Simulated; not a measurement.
A set of 12 reactions (substitution), with CCSD(T)/CBS values in kJ/mol:

| reaction | ΔE |
| --- | --- |
| `C=C(N)CF` + H–F → `C=C(F)CF` + NH₃ | 37.4 |
| `C=CC(N)=O` + CH₃NH₂ → `CNC(N)=O` + `C=C` | -25.6 |
| `CC1=C[SiH]1F` + `O[SiH2]N[SiH2]Cl` → `CN([SiH2]O)[SiH2]Cl` + `F[SiH]1C=C1` | 66.5 |
| `C=NC[SiH2]C` + H–F → `C=NCF` + `C[SiH3]` | 59.8 |
| `CC(C)(C)CO` + `[OH][Ga]([F])[Cl]` → `CC(C)(C)[O][Ga]([F])[Cl]` + CH₃OH | 36.7 |
| `CN([SiH3])B[SiH3]` + `NC[SeH]` → `CNC[SeH]` + `[SiH3]BN[SiH3]` | -6.1 |
| `COCOC(C)=O` + `O[SiH](F)S[SiH2]Cl` → `CO[SiH](F)S[SiH2]Cl` + `COCOC=O` | 88.6 |
| `ClC[TeH]` + H–F → `FCCl` + H₂Te | 44.7 |
| `C[O][In]([OH])[SH]` + `[AlH2][NH][AlH2]` → `C[N]([AlH2])[AlH2]` + `[OH][In]([OH])[SH]` | -6.4 |
| `C=C(N)CF` + `[SiH3]S` → `C=C(N)S[SiH3]` + `CF` | 20.2 |
| `CO/C(S)=C/N` + H–F → `N/C=C(/F)S` + CH₃OH | 30.5 |
| `BC[SiH](C)Cl` + H–F → `C[SiH](Cl)CF` + BH₃ | 146.0 |

Gas-phase electronic energies from the program, PBE0-D4/def2-TZVP geometries. CCSD(T)/CBS adds triple-zeta CCSD(T) − MP2 to the extrapolated MP2 energy (def2 sets, frozen cores). This one scheme is used for every species. Double bonds are as drawn, so ΔE can hold a change between cis and trans. Functionals use def2-TZVPP. B3LYP here is the variant with VWN-RPA as its local correlation; programs differ in this. def2 core potentials past Kr. For Ga, In, Se, Te outer-core shells are correlated without core-valence functions, which leaves a few kJ/mol of doubt a bond. Scalar relativity is left out up to krypton. One conformer a species, not always the lowest.

(1) Give the mean, mean absolute and largest difference (level minus CCSD(T)/CBS, kJ/mol) for: PBE-D4, r2SCAN-D4, PBE0-D4, B3LYP-D4, ωB97M-V, r2SCAN, PBE0, B3LYP, HF/def2-TZVPP, SCS-MP2/def2-TZVPP, CCSD/def2-TZVPP, HF/def2-QZVPP, MP2/def2-QZVPP, MP2/CBS(def2). (An estimate is asked.)

The largest T1 diagnostic in the set is 0.016, for `[OH][In]([OH])[SH]` (customary mark 0.02).

CCSD(T)/CBS is a level of theory with its own doubt, and the functionals carry their triple-zeta basis error, so these figures describe this set and don't rank the functionals.

## Answers

(1) Computed: 
```csv
level,mean,mean absolute,largest
PBE-D4,-4.7,5.1,-17.5
r2SCAN-D4,-5.4,6.5,-23.4
PBE0-D4,-3.3,3.7,-16.4
B3LYP-D4,-7.3,7.7,-19.3
ωB97M-V,-5.4,5.9,-20.0
r2SCAN,-5.8,7.4,-24.5
PBE0,-4.6,6.7,-21.2
B3LYP,-9.6,13.0,-28.7
HF/def2-TZVPP,-13.4,19.3,-38.7
SCS-MP2/def2-TZVPP,-2.2,2.6,-7.2
CCSD/def2-TZVPP,-3.5,5.1,-14.8
HF/def2-QZVPP,-13.2,19.2,-37.8
MP2/def2-QZVPP,4.4,6.0,11.1
MP2/CBS(def2),5.4,7.2,15.1
```

Wall-clock times of runs on species here (2 to 18 atoms): PBE-D4/def2-TZVPP single point (42 runs), 0.2 to 12 s each on 2 to 4 threads, plus one NVIDIA H100 GPU for 7 of the runs; r2SCAN-D4/def2-TZVPP single point (42 runs), 0.5 to 9.1 s each on 2 to 4 threads, plus one NVIDIA H100 GPU for 7 of the runs; MP2/def2-QZVPP single point (33 runs), 3.6 to 41 s each on 2 to 4 threads, plus one NVIDIA H100 GPU for 8 of the runs; PBE0-D4/def2-TZVP vibrational analysis (26 runs), 1.2 s to 3.5 min each on 2 to 4 threads. They ran on various AMD EPYC, Arm Neoverse and Intel Xeon processors (where recorded). Some hosts and some GPUs were shared with other jobs. The program was a development build.
